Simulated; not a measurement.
Values are calculated unless marked as measured or tabulated.
All-electron atom: Ne2.5+ in [He] 2s2 2p(up 1.75, down 1.75) (fractional occupations, a model configuration). Code: a radial shooting solver on a logarithmic mesh with Libxc functionals. Model: scalar-relativistic Kohn-Sham, PBE, spin-polarised, spherical densities, point nucleus.

Radial electron density D(r) = 4 pi r^2 rho(r):

| r (bohr) | D(r) (e/bohr) |
|---|---|
| 0.01525 | 1.370 |
| 0.01679 | 1.609 |
| 0.01863 | 1.908 |
| 0.02067 | 2.254 |
| 0.02275 | 2.618 |
| 0.02525 | 3.066 |
| 0.02801 | 3.569 |
| 0.03083 | 4.086 |
| 0.03421 | 4.701 |
| 0.03766 | 5.315 |
| 0.04179 | 6.025 |
| 0.04637 | 6.769 |
| 0.05104 | 7.472 |
| 0.05664 | 8.230 |
| 0.06234 | 8.904 |
| 0.06917 | 9.576 |
| 0.07676 | 10.15 |
| 0.08449 | 10.57 |
| 0.09375 | 10.85 |
| 0.104 | 10.94 |
| 0.1145 | 10.83 |
| 0.1271 | 10.49 |
| 0.1399 | 9.984 |
| 0.1552 | 9.256 |
| 0.1722 | 8.393 |
| 0.1895 | 7.540 |
| 0.2103 | 6.633 |
| 0.2334 | 5.831 |
| 0.2569 | 5.254 |
| 0.285 | 4.861 |
| 0.3138 | 4.737 |
| 0.3482 | 4.856 |
| 0.3863 | 5.190 |
| 0.4252 | 5.618 |
| 0.4718 | 6.109 |
| 0.5194 | 6.492 |
| 0.5763 | 6.736 |
| 0.6395 | 6.729 |
| 0.7039 | 6.471 |
| 0.781 | 5.930 |
| 0.8667 | 5.168 |
| 0.954 | 4.342 |
| 1.059 | 3.405 |
| 1.165 | 2.579 |
| 1.293 | 1.795 |
| 1.435 | 1.167 |
| 1.579 | 0.7349 |
| 1.752 | 0.4128 |
| 1.944 | 0.2126 |
| 2.14 | 0.1058 |
| 2.375 | 0.04486 |
| 2.614 | 0.01832 |
| 2.9 | 0.006143 |

D(r) has 2 maxima, at r = 0.103, 0.605 bohr, and minima at 0.314 bohr, inside which lie 2.20 electrons.

Run time: the run behind this needed 0.08 s of wall time on one thread (processor not recorded).
